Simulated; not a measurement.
Values are calculated unless marked as measured or tabulated.
Rf3+, configuration [Rn] 5f14 7s0.75 6f0.25 (fractional occupations, a model configuration).

Level of theory: Dirac Kohn-Sham, exchange-only PBE, spin-unpolarised, spherical densities, finite nucleus; open shells are shared between the two j in proportion to 2j + 1; Fermi nuclear charge, rms radius 5.95 fm (estimated from 0.836 A^(1/3) + 0.57 fm) (a radial shooting solver on a logarithmic mesh with Libxc functionals).

Energy parts (eV):
| part | energy |
|---|---|
| total | -1053206.49 |
| kinetic | 1397374.92 |
| electron-nucleus | -2816320.12 |
| Hartree | 382016.55 |
| exchange | -16277.84 |

Orbitals (lengths in bohr, moments of r in powers of bohr; r(90%) holds 90 % of the orbital's charge):
| orbital | occ. | eigenvalue (eV) | <r^4> | r(90%) | <1/r> | <r> |
|---|---|---|---|---|---|---|
| 1s1/2 | 2 | -157150.7 | 9.894e-08 | 0.0212 | 155.8 | 0.01125 |
| 2s1/2 | 2 | -30853.47 | 0.00001250 | 0.0741 | 40.68 | 0.04625 |
| 2p1/2 | 2 | -29944.34 | 6.792e-06 | 0.0632 | 40.87 | 0.03662 |
| 2p3/2 | 4 | -22752.53 | 0.00001646 | 0.0792 | 26.31 | 0.04863 |
| 3s1/2 | 2 | -8101.764 | 0.0004451 | 0.180 | 14.53 | 0.1214 |
| 3p1/2 | 2 | -7670.320 | 0.0003663 | 0.172 | 14.48 | 0.1130 |
| 3p3/2 | 4 | -5961.234 | 0.0006947 | 0.202 | 10.61 | 0.1344 |
| 3d3/2 | 4 | -5284.325 | 0.0004254 | 0.179 | 10.51 | 0.1151 |
| 3d5/2 | 6 | -4966.817 | 0.0005050 | 0.187 | 9.848 | 0.1211 |
| 4s1/2 | 2 | -2226.954 | 0.008541 | 0.374 | 6.223 | 0.2613 |
| 4p1/2 | 2 | -2022.193 | 0.008392 | 0.374 | 6.126 | 0.2575 |
| 4p3/2 | 4 | -1550.159 | 0.01469 | 0.429 | 4.802 | 0.2977 |
| 4d3/2 | 4 | -1228.659 | 0.01438 | 0.429 | 4.632 | 0.2904 |
| 4d5/2 | 6 | -1146.983 | 0.01660 | 0.444 | 4.396 | 0.3016 |
| 4f5/2 | 6 | -723.4044 | 0.01470 | 0.433 | 4.168 | 0.2826 |
| 4f7/2 | 8 | -700.1965 | 0.01572 | 0.440 | 4.080 | 0.2879 |
| 5s1/2 | 2 | -548.0689 | 0.1337 | 0.741 | 2.845 | 0.5260 |
| 5p1/2 | 2 | -460.9969 | 0.1512 | 0.766 | 2.736 | 0.5390 |
| 5p3/2 | 4 | -334.4580 | 0.2688 | 0.884 | 2.223 | 0.6223 |
| 5d3/2 | 4 | -207.3321 | 0.3955 | 0.976 | 2.006 | 0.6732 |
| 5d5/2 | 6 | -188.8583 | 0.4659 | 1.02 | 1.909 | 0.7008 |
| 6s1/2 | 2 | -104.3919 | 3.030 | 1.62 | 1.193 | 1.142 |
| 6p1/2 | 2 | -77.1494 | 4.567 | 1.80 | 1.073 | 1.252 |
| 6p3/2 | 4 | -56.2544 | 9.659 | 2.17 | 0.8568 | 1.508 |
| 5f5/2 | 6 | -46.5702 | 2.010 | 1.44 | 1.432 | 0.9231 |
| 5f7/2 | 8 | -43.5687 | 2.310 | 1.49 | 1.389 | 0.9511 |
| 7s1/2 | 0.75 | -27.8905 | 96.53 | 3.86 | 0.4663 | 2.727 |
| 6f5/2 | 0.107143 | -10.4290 | 859.9 | 6.76 | 0.2591 | 4.606 |
| 6f7/2 | 0.142857 | -10.3689 | 888.2 | 6.81 | 0.2573 | 4.650 |

The highest occupied level is 6f7/2 at -10.369 eV. The electron density at the nucleus is 1.719e+07 e/bohr^3. The density falls to 0.001 e/bohr^3 at r = 3.90 bohr. Summed over all electrons, <r^2> = 55.47 bohr^2, which gives a Langevin (diamagnetic) susceptibility term of -43.9 x 10^-6 cm^3/mol.

Timing: the run behind this took 0.28 s on one thread (processor not recorded).
